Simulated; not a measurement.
The numbers below are computed, except where a source is named.
Am11+, configuration [Xe] 4f14 5d10 5f2 6s1 6p2 6d1 (not the ground configuration). Level of theory: Dirac Kohn-Sham, BLYP, spin-unpolarised, spherical densities, finite nucleus; open shells fill j = l - 1/2 first; Fermi nuclear charge, rms radius 5.9048 fm (a radial shooting solver on a logarithmic mesh with Libxc functionals).

Radial electron density D(r) = 4 pi r^2 rho(r):

| r (bohr) | D(r) (e/bohr) |
|---|---|
| 0.001267 | 36.62 |
| 0.001463 | 43.49 |
| 0.001703 | 51.79 |
| 0.001967 | 60.67 |
| 0.002272 | 70.51 |
| 0.002624 | 81.20 |
| 0.00303 | 92.55 |
| 0.003528 | 104.9 |
| 0.004074 | 116.4 |
| 0.004705 | 127.3 |
| 0.005434 | 136.7 |
| 0.006326 | 144.4 |
| 0.007306 | 148.9 |
| 0.008437 | 150.2 |
| 0.009744 | 148.3 |
| 0.01125 | 143.8 |
| 0.0131 | 137.8 |
| 0.01513 | 132.9 |
| 0.01747 | 131.1 |
| 0.02018 | 134.2 |
| 0.0233 | 143.2 |
| 0.02713 | 157.5 |
| 0.03133 | 172.1 |
| 0.03618 | 182.8 |
| 0.04179 | 185.1 |
| 0.04826 | 177.7 |
| 0.05618 | 163.7 |
| 0.06489 | 152.6 |
| 0.07494 | 151.4 |
| 0.08654 | 161.8 |
| 0.09995 | 176.0 |
| 0.1164 | 180.7 |
| 0.1344 | 166.8 |
| 0.1552 | 140.6 |
| 0.1792 | 118.5 |
| 0.207 | 114.2 |
| 0.241 | 125.4 |
| 0.2783 | 132.5 |
| 0.3214 | 121.4 |
| 0.3712 | 94.57 |
| 0.4286 | 66.75 |
| 0.499 | 49.41 |
| 0.5763 | 43.93 |
| 0.6656 | 40.93 |
| 0.7686 | 34.79 |
| 0.8948 | 25.46 |
| 1.033 | 17.17 |
| 1.193 | 11.10 |
| 1.378 | 6.983 |
| 1.592 | 4.099 |
| 1.853 | 2.022 |
| 2.14 | 0.8575 |
| 2.472 | 0.2915 |
| 2.854 | 0.07596 |
| 3.297 | 0.01413 |
| 3.838 | 0.001523 |
| 4.432 | 0.0001125 |

D(r) has 4 maxima, at r = 0.00830, 0.0402, 0.113, 0.276 bohr, and minima at 0.0172, 0.0709, 0.199 bohr, inside which lie 2.08, 10.88, 30.22 electrons.

The run behind this took 0.26 s (wall time) on one thread (processor not recorded).
